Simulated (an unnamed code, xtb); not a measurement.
One start relaxed at several levels (xtb for GFN2-xTB, else the unnamed code in def2-TZVPD with def2 ECPs; no orbitals frozen; the unnamed code runs restricted): [SrH3]−, start shape: pyramidal, angles summing to 284°.

```xyz
4

Sr     0.2695     0.5713     0.6014
H     -0.1881     1.1787    -1.4572
H     -1.5712    -0.5973     0.8500
H      1.4897    -1.1526     0.0058
```
Charge -1, spin multiplicity 1.

Bonds are judged by distance (1.2 times the sum of covalent radii, 1.32 for bridging hydrogen, 1.5 where pieces are held stiffly; atoms across a flat four-ring of two O, N, S or halogen bridges, and doubly bridged s-block atoms, are not joined).

```
level     first stationary point  lowering from it (kcal/mol)                                final structure  point group  Sr–H bonds (Å)  lowest mode (cm⁻¹)  rough cost (core-s, shared machine)
--------  ----------------------  ---------------------------  ---------------------------------------------  -----------  --------------  ------------------  -----------------------------------
GFN2-xTB                 minimum                          0.0  same bonds, pyramidal, angles summing to 353°          C3v           2.013                 143                                    -
HF                       minimum                          0.0                    same bonds, trigonal planar          D3h           2.356                 307                                    8
r2SCAN0                  minimum                          0.0                    same bonds, trigonal planar          D3h           2.301                 279                                   40
MP2                      minimum                          0.0                    same bonds, trigonal planar          D3h           2.320                 306                                   20
CCSD(T)                  minimum                          0.0                    same bonds, trigonal planar          D3h      (withheld)          (withheld)                                  100
```

Q: Estimate the withheld CCSD(T) entries.

A: 
- CCSD(T), Sr–H bonds (Å): 2.334
- CCSD(T), lowest mode (cm⁻¹): 302

CCSD(T): Frozen orbitals beyond the core potentials: 0.
